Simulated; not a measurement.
Results of a calculation; reference values are marked as such.
All-electron atom: the holmium ion Ho+ in [Xe] 4f11 6s1. Level of theory: Dirac Kohn-Sham, BP86, spin-unpolarised, spherical densities, finite nucleus; open shells are shared between the two j in proportion to 2j + 1; Fermi nuclear charge, rms radius 5.2022 fm (a radial shooting solver on a logarithmic mesh with Libxc functionals).

Unscreened Slater integrals over Kohn-Sham orbitals (cm^-1). Large and small components are both included. Empty in this configuration: 5d3/2.

integral          value
F0(6s1/2,6s1/2)   54140
F0(6s1/2,4f7/2)   70329
G3(6s1/2,4f7/2)  2753.1
F0(6s1/2,4f5/2)   70429
G3(6s1/2,4f5/2)  2628.6
F0(6s1/2,5p3/2)   67161
G1(6s1/2,5p3/2)  5717.1
F0(6s1/2,5d3/2)   60249
G2(6s1/2,5d3/2)   21549
F0(4f7/2,4f7/2)  243450
F2(4f7/2,4f7/2)  111740
F4(4f7/2,4f7/2)   69398
F6(4f7/2,4f7/2)   49735
F0(4f7/2,4f5/2)  245990
F2(4f7/2,4f5/2)  113100
F4(4f7/2,4f5/2)   70277
G2(4f7/2,4f5/2)  112820
G4(4f7/2,4f5/2)   70110
G6(4f7/2,4f5/2)   50256
F0(4f7/2,5p3/2)  152560
F2(4f7/2,5p3/2)   51573
G2(4f7/2,5p3/2)   28303
G4(4f7/2,5p3/2)   21312
F0(4f7/2,5d3/2)   96990
F2(4f7/2,5d3/2)   21400
G3(4f7/2,5d3/2)  8678.2
G5(4f7/2,5d3/2)  6358.9
F0(4f5/2,4f5/2)  248590
F2(4f5/2,4f5/2)  114510
F4(4f5/2,4f5/2)   71191
F0(4f5/2,5p3/2)  153280
F2(4f5/2,5p3/2)   51157
G2(4f5/2,5p3/2)   27507
G4(4f5/2,5p3/2)   20815
F0(4f5/2,5d3/2)   97218
F2(4f5/2,5d3/2)   20988
G1(4f5/2,5d3/2)   11362
G3(4f5/2,5d3/2)  8295.6
F0(5p3/2,5p3/2)  127480
F2(5p3/2,5p3/2)   68211
F0(5p3/2,5d3/2)   90034
F2(5p3/2,5d3/2)   39300
G1(5p3/2,5d3/2)   44513
G3(5p3/2,5d3/2)   26895
F0(5d3/2,5d3/2)   73119
F2(5d3/2,5d3/2)   35932

The run behind this took 0.27 s of wall time on one thread (processor not recorded).
